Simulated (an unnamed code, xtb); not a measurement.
Ranking isomers of CH12OSi4

3 gas-phase structures of CH12OSi4, from a drawn sample of its isomers (lower ones may exist). Each was relaxed with GFN2-xTB; where two conformers were screened, the lower at r2SCAN-D4/def2-SVP//GFN2-xTB is listed:

A. `[SiH3]C[Si@@H]([SiH3])O[SiH3]`, a singlet
B. `[SiH3]O[SiH2]C([SiH3])[SiH3]`, a singlet
C. `C[Si]([SiH3])([SiH3])O[SiH3]`, a singlet

Q: Make a reasoned guess at their ranking by r2SCAN-D4/def2-SVP//GFN2-xTB single-point energy.

A: Calculated order at r2SCAN-D4/def2-SVP//GFN2-xTB: B (0.0), A (3.7), C (4.5) kcal/mol. Less than 1 kcal/mol parts A and C, so the order within that pair means little.

Energies above the lowest of each column, in kcal/mol; the last columns are at r2SCAN-D4/def2-SVP geometries:

```
structure  GFN2-xTB  HF/STO-3G  r2SCAN-D4/def2-SVP//GFN2-xTB  r2SCAN-D4/def2-SVP  CCSD(T)/def2-SVP + ΔMP2/def2-TZVPP
        B       0.0        5.7                           0.0                 0.0                                 0.0
        A       6.7        0.6                           3.7                 2.6                                 5.1
        C      13.5        0.0                           4.5                 2.1                                 6.7
```

CCSD(T)/def2-SVP + ΔMP2/def2-TZVPP puts B lowest; HF/STO-3G picks C. Some further structures that were screened fall inside this span and aren't listed. Flexible structures stand in one conformer each, not always the lowest. C keeps a small imaginary mode. ΔMP2 is the change of the MP2 energy from the smaller to the larger basis.

Programs: unnamed code, xtb 6.7.1.

Wall time of the runs with 18 atoms in the input: unnamed code (15 runs), 0.26 s to 1.8 min each. They ran on 4 threads of Arm Neoverse V2. The hosts were shared, and the unnamed code was a development build.
